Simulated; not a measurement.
Values are calculated unless marked as measured or tabulated.
Excited configurations of U III: one electron is placed in a higher orbital outside [Rn] 5f3. The ground configuration is [Rn] 5f4. Level of theory: scalar-relativistic Kohn-Sham, SCAN, spin-polarised, spherical densities, finite nucleus; open shells are filled with parallel spins first (spin-orbit coupling, left out, can overturn this in heavy ions); meta-GGA in the generalised Kohn-Sham scheme; Fermi nuclear charge, rms radius 5.8571 fm (a radial shooting solver on a logarithmic mesh with Libxc functionals). Excitation = E - E(ground); binding = E(ion) - E, where the ion is the core of charge +3; n* = 3/sqrt(2 binding) in atomic units, and the quantum defect is n - n*.

| outer orbital | excitation (eV) | binding (eV) | n* | quantum defect | <r> (bohr) |
|---|---|---|---|---|---|
| 6d | 1.549 | 18.557 | 2.569 | 3.431 | 2.696 |
| 6f | 12.499 | 7.607 | 4.012 | 1.988 | 6.038 |
| 7p | 6.330 | 13.777 | 2.981 | 4.019 | 4.359 |
| 7d | 11.229 | 8.877 | 3.714 | 3.286 | 6.199 |
| 7f | 15.115 | 4.991 | 4.953 | 2.047 | 10.46 |

The Delta-SCF ionisation energy is 20.106 eV (NIST Atomic Spectra Database: 19.8 eV, measured). Self-interaction in the functional shifts the binding energies and quantum defects, so they are the method's values and not measured ones. Open shells are spherical and high-spin; term and fine-structure splittings are not resolved. Spin-orbit splitting is averaged out at the scalar-relativistic level.

Cost: 7 timed runs behind this took 0.3 to 0.33 s of wall time each (median 0.32 s), on one thread (processor not recorded).
